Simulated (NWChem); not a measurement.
|  | SMILES | formula | geometry optimised at |
|---|---|---|---|
| A | O[SiH2]O[SiH2]F | Si2H5O2F | PBE0/def2-SVP |
| B | O[SiH2][Si@@H](O)F | Si2H5O2F | PBE0/def2-SVP |
| C | O[SiH](O)[SiH2]F | Si2H5O2F | PBE0/def2-SVP |
| D | F[C@@H]1N=C[SiH2]1 | C2H4FNSi | PBE0/def2-SVP |

**Question.** Rank by dipole moment, lowest first, as NWChem gives it at B3LYP/def2-SVP. Flexible species stand in one conformer each, which need not be the lowest.

**Answer.** A (1.03 D), B (1.65 D), D (2.72 D), C (3.27 D)
